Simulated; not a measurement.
B, 5 electrons, occupied as [He] 2p1 3d2 (not the ground configuration). Calculated with a radial shooting solver on a logarithmic mesh with Libxc functionals: non-relativistic Kohn-Sham, PBE, spin-unpolarised, spherical densities, point nucleus.

X-ray form factor f0, the Fourier transform of the density (f0(0) = 5):

| sin(theta)/lambda (1/angstrom) | f0 (electrons) |
|---|---|
| 0.05 | 3.836 |
| 0.1 | 2.825 |
| 0.15 | 2.502 |
| 0.2 | 2.298 |
| 0.25 | 2.118 |
| 0.3 | 1.967 |
| 0.4 | 1.737 |
| 0.5 | 1.561 |
| 0.6 | 1.404 |
| 0.8 | 1.114 |
| 1 | 0.862 |
| 1.25 | 0.614 |
| 1.5 | 0.435 |
| 2 | 0.224 |

The calculation behind this took 0.07 s of wall time on one thread (processor not recorded).
